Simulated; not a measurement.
Program: an electronic-structure code. Geometries: PBE0-D4/def2-TZVP. ΔE: electronic, gas phase. CCSD(T)/CBS adds triple-zeta CCSD(T) − MP2 to the extrapolated MP2 energy (def2 sets, frozen cores). This one scheme is used for every species. DFT in def2-TZVPP. For Ge outer-core shells are correlated without core-valence functions, which leaves a few kJ/mol of doubt a bond. Scalar relativity is left out up to krypton. One conformer a species, not always the lowest.

Reaction (substitution at a C–O bond): `CC(=S)[O][GeH3]` + NH₃ → `CC(N)=S` + `[OH][GeH3]`

| level | ΔE (eV) |
| --- | --- |
| B2PLYP | -0.44 |
| CCSD/def2-TZVPP | -0.40 |

Task: What does CCSD(T)/CBS give? (Best estimate.)

Result: The calculation gave: -0.38 eV. The listed levels differ from it by -0.06, -0.02 eV.

Largest T1 diagnostic among the species: 0.016.

In def2-TZVPP, CCSD(T) changes the Hartree–Fock value by +0.16 eV (the triples alone add +0.04 eV) and MP2 changes it by +0.14 eV. From r2SCAN to r2SCAN0 (25 % exact exchange), in def2-TZVPP and without D4, ΔE moves by −0.04 eV. The D4 term adds +0.07 eV with B3LYP and +0.04 eV with PBE0; it sums over pairs of atoms, weighted by their polarisabilities, and B3LYP, whose exchange is more repulsive, gets the larger term.

B3LYP here is the variant with VWN-RPA as its local correlation; programs differ in this.

CCSD(T)/CBS has its own doubt, a few kJ/mol and more with outer-core shells, so smaller differences from it don't rank the levels.

Wall-clock times of runs on species here (4 to 11 atoms): PBE0-D4/def2-TZVPP single point (4 runs), 0.4 to 17 s each; PBE0-D4/def2-TZVP relaxation (4 runs), 2.2 s to 2.3 min each. They ran on 2 to 4 threads of various AMD EPYC, Arm Neoverse and Intel Xeon processors. The hosts were shared with other jobs. The program was a development build.
